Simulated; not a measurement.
Reactions of C₃H₅FO, SMILES `C=C(F)OC`.

Computed with an electronic-structure code on PBE0-D4/def2-TZVP structures; ΔE is electronic, products minus reactants. CCSD(T)/CBS adds triple-zeta CCSD(T) − MP2 to the extrapolated MP2 energy (def2 sets, frozen cores). This one scheme is used for every species, atoms too. For atomizations the MP2-based limit and the directly extrapolated one differ by several kJ/mol either way, and by 10 to 25 for some Ge, Se and Sn compounds, so smaller differences from it don't rank the levels. DFT in def2-TZVPP. B3LYP here is the variant with VWN-RPA as its local correlation; programs differ in this. No spin–orbit coupling; open shells (•) take unrestricted orbitals. Spin–orbit coupling would lower the free atoms: a little for C, F, O. For Ge outer-core shells are correlated without core-valence functions, so the limit isn't a true one: a few kJ/mol of doubt a bond, and 10 to 20 or more in all where bonds break to atoms. Scalar relativity is left out up to krypton. Each species was taken in one conformer, which may not be the lowest.

```
                                                 reaction  B2PLYP (kcal/mol)  MP2/CBS(def2) (kcal/mol)  B3LYP-D4 (kcal/mol)  HF/CBS(def2) (kcal/mol)  CCSD(T)/CBS(def2) (kcal/mol)
               `C=C(F)OC` → `[CH2]` (triplet) + `C=C(O)F`               91.3                      94.5                 92.1                     59.9                          92.6
                       `C=C(F)OC` → 3 C• + F• + 5 H• + O•              956.0                     985.4                965.0                    688.9                         963.0
             `C=C(F)OC` + `C=CF` → `C=C(F)C(=C)F` + CH₃OH               -6.2                      -8.2                 -6.4                     -4.6                          -7.5
      `C=C(F)OC` + `C[SiH2]BN` → `CNB[SiH2]C` + `C=C(O)F`               -3.9                      -5.4                 -3.9                     -2.4                          -4.8
                     `C=C(F)OC` + H–F → `C=C(F)F` + CH₃OH                5.3                       8.5                  5.5                      3.4                           7.1
`C=C(F)OC` + `O[CH2][GeH3]` → `CO[CH2][GeH3]` + `C=C(O)F`               -2.7                      -2.9                 -2.7                     -2.3                          -2.6
                                `C=C(F)OC` → `C/C(F)=C\O`               -4.9                      -6.6                 -5.0                     -2.3                          -6.2
                                 `C=C(F)OC` → `CC1(F)CO1`               -0.5                      -4.2                  1.0                      1.9                          -2.2
                     `C=C(F)OC` + HCl → `C=C(Cl)OC` + H–F                1.2                      -4.4                  1.1                      6.2                          -1.5
                      `C=C(F)OC` + NH₃ → `C=C(N)OC` + H–F               -6.5                     -11.2                 -6.5                     -4.6                          -8.6
```

Largest T1 diagnostic: 0.013, for `CNB[SiH2]C`.

Wall-clock times of runs on species here (2 to 15 atoms): PBE0-D4/def2-TZVPP single point (18 runs), 0.15 to 4.2 s each; B3LYP-D4/def2-TZVPP single point (18 runs), 0.25 to 7 s each; PBE0-D4/def2-TZVP relaxation (18 runs), 0.65 to 55 s each; CCSD(T)/def2-TZVPP single point (18 runs), 0.25 s to 10 min each; PBE0-D4/def2-TZVP vibrational analysis (16 runs), 1.2 s to 3.6 min each. They ran on 2 to 4 threads of various AMD EPYC, Arm Neoverse and Intel Xeon processors (where recorded). Some hosts were shared, so the times are rough. The program was a development build.
